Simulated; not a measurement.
All-electron atom: Po50+ in [Ar] 3d10 4s2 4p4.

Calculated with a radial shooting solver on a logarithmic mesh with Libxc functionals: Dirac Kohn-Sham, relativistic LDA (MacDonald-Vosko exchange, VWN5 correlation), spin-unpolarised, spherical densities, finite nucleus; open shells fill j = l - 1/2 first; Fermi nuclear charge, rms radius 5.5628 fm.

Energy parts (hartree):
part                       energy
total                 -20348.1238
kinetic                24076.2844
electron-nucleus      -48047.7895
Hartree                 3864.6023
exchange-correlation    -241.2210

Orbitals (lengths in bohr, moments of r in powers of bohr):
orbital  occ.  eigenvalue (hartree)       <r^4>
1s1/2       2             -3491.548   3.195e-07
2s1/2       2             -709.9657  0.00004491
2p1/2       2             -687.1867  0.00002626
2p3/2       4             -598.0166  0.00004328
3s1/2       2             -241.8073    0.001509
3p1/2       2             -231.6772    0.001287
3p3/2       4             -210.8665    0.001820
3d3/2       4             -194.6215    0.001149
3d5/2       6             -190.1395    0.001272
4s1/2       2             -115.7721     0.02139
4p1/2       2             -111.3286     0.02077
4p3/2       2             -104.3430     0.02675
4d3/2       0             -97.42897     0.02399
4d5/2       0             -95.92404     0.02565
5s1/2       0             -67.68025      0.1637

The highest occupied level is 4p3/2 at -2839.3 eV. For comparison, the ionisation energy in NIST's Atomic Spectra Database is 2873 eV (theoretical). In exact Kohn-Sham theory the highest level is minus the ionisation energy; the functional's error, spin-orbit coupling or QED terms that a run lacks, the filling of open shells and the uncertainty of a tabulated value can all part the two. The density falls to 0.001 e/bohr^3 at r = 0.87 bohr. Summed over all electrons, <r^2> = 1.329 bohr^2, which gives a Langevin (diamagnetic) susceptibility term of -1.05 x 10^-6 cm^3/mol. The electron density at the nucleus is 3.171e+06 e/bohr^3.

Beside tabulated values, note that spin-unpolarised runs miss the spin-polarisation part of the exchange energy of open shells.

The calculation behind this took 0.1 s of wall time on one thread (processor not recorded).
